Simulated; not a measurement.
All-electron atom: the dubnium ion Db1.25+ in [Rn] 5f14 7s2 6d(up 1.25, down 0.5) (fractional occupations, a model configuration). Method: scalar-relativistic Kohn-Sham, PBE, spin-polarised, spherical densities, finite nucleus; Fermi nuclear charge, rms radius 5.96 fm (estimated from 0.836 A^(1/3) + 0.57 fm); computed with a radial shooting solver on a logarithmic mesh with Libxc functionals.

Radial electron density D(r) = 4 pi r^2 rho(r):

r (bohr)  D(r) (e/bohr)    spin D(r)
0.001043          48.13  -0.00000600
0.001214          56.53  -0.00000712
0.001425          66.49  -0.00000851
0.001659          76.96   -0.0000101
0.001947          88.93   -0.0000121
0.002285          101.6   -0.0000147
0.00266           114.0   -0.0000178
0.003121          126.8   -0.0000222
0.003634          138.1   -0.0000281
0.004264          148.2   -0.0000369
0.004964          155.3   -0.0000492
0.005826          159.4   -0.0000681
0.006782          159.6   -0.0000941
0.007959          156.0    -0.000132
0.00934           149.6    -0.000184
0.01087           142.7    -0.000243
0.01276           137.5    -0.000308
0.01485           137.4    -0.000347
0.01743           145.2    -0.000313
0.02029           160.3    -0.000118
0.02381           181.8     0.000411
0.02772           201.6      0.00142
0.03253           214.2      0.00327
0.03818           212.4      0.00610
0.04445           198.2      0.00965
0.05216           179.3       0.0138
0.06072           170.3       0.0169
0.07126           178.8       0.0177
0.08296           198.5       0.0145
0.09735           212.3      0.00707
0.1133            202.8     -0.00112
0.133             172.0     -0.00512
0.1561            144.6     0.000692
0.1817            142.0       0.0139
0.2132            156.8       0.0255
0.2482            160.3       0.0233
0.2913            135.3      0.00825
0.3391            96.79    -0.000619
0.3979            67.85       0.0148
0.4633            60.53       0.0458
0.5436            61.74       0.0602
0.638             57.61       0.0310
0.7427            47.18      -0.0136
0.8716            35.13      -0.0192
1.015             25.98       0.0516
1.191             18.59        0.191
1.386             12.84        0.329
1.627             8.067        0.420
1.894             4.979        0.426
2.222             3.070        0.363
2.608             1.993        0.262
3.036             1.302        0.163
3.563            0.7394       0.0814
4.148            0.3608       0.0340
4.867            0.1344       0.0106
5.666           0.04045      0.00269
6.65           0.008221     0.000449
7.741          0.001265    0.0000565
9.084         0.0001157   0.00000417

D(r) has 5 maxima, at r = 0.00636, 0.0347, 0.0989, 0.237, 0.544 bohr, and minima at 0.0138, 0.0612, 0.170, 0.467 bohr, inside which lie 1.80, 10.62, 30.23, 63.16 electrons.

Timing: the run behind this took 0.35 s on one thread (processor not recorded).
